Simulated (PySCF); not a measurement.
Two structures of CH4BF2N, closed shell, reached by relaxing down either side of one saddle point (PBE0-D4/def2-TZVP). Energies are electronic, without zero-point energy. Program: PySCF 2.14 with density fitting (its default auxiliary sets; JK sets also for MP2 and CCSD(T)). Basis: def2-TZVPP and def2-QZVPP. Cores are frozen in the correlated methods. Extrapolation: Hartree–Fock as exp(−7.88 √X), correlation as X^−2.97. First:

| atom | x (Å) | y (Å) | z (Å) |
| --- | --- | --- | --- |
| B1 | -0.6118 | -1.0753 | -0.0068 |
| H2 | 0.4118 | -1.6875 | -0.2528 |
| F3 | -1.5773 | -1.1326 | -0.9878 |
| F4 | -1.1230 | -1.2765 | 1.2568 |
| N5 | -0.1608 | 0.5112 | 0.0031 |
| C6 | 1.0037 | 0.9418 | -0.2052 |
| H7 | -0.8893 | 1.1956 | 0.1925 |
| H8 | 1.2410 | 2.0024 | -0.1864 |
| H9 | 1.7856 | 0.2150 | -0.4087 |

Second:

```
9
angstrom
B -1.1911 -0.6843 -0.0955
H 1.7945 0.2804 0.7305
F -0.8766 -1.4489 -1.1394
F -2.4067 -0.8323 0.4291
N -0.2923 0.2355 0.4333
C 1.0480 0.4868 -0.0421
H -0.5879 0.7851 1.2224
H 1.1709 1.5226 -0.3712
H 1.2549 -0.1628 -0.8914
```

(1) Which bonds change from the first to the second?

(2) Give the saddle point's structure and its height above each. (To be estimated.)

No T1 diagnostic of these runs exceeds 0.017.

Results:

(1) BHF₂ ([F][BH][F]) + CH₃N ([CH2][NH]) → CH₄BF₂N ([CH3][NH][B]([F])[F]); bonds formed: H2–C6; dative contacts that become bonds: B1–N5; bonds broken: B1–H2.

(2) The calculation gives: 37.26 kcal/mol above the first and 76.89 kcal/mol above the second (CCSD(T) at an estimated basis limit (MP2 extrapolated from triple and quadruple zeta, plus CCSD(T) − MP2 in triple zeta)).
B1  (-0.493, -0.811, 0.153)
H2  (0.722, -0.947, 0.542)
F3  (-0.759, -1.660, -0.867)
F4  (-1.312, -0.822, 1.244)
N5  (-0.563, 0.789, -0.398)
C6  (0.737, 0.683, -0.311)
H7  (-0.952, 1.361, 0.345)
H8  (1.354, 1.247, 0.393)
H9  (1.266, 0.160, -1.103)
(Å)

Labels in which every atom is bracketed show which atoms are joined, not bond orders.

For scale, one of the runs: CCSD(T)/def2-TZVPP, 211 basis functions, launched by `OMP_NUM_THREADS=4 python run.py`. Hardware: 4 CPU threads of an Arm Neoverse V2, shared host. Wall time 12 min; peak host memory 3.8 GiB.
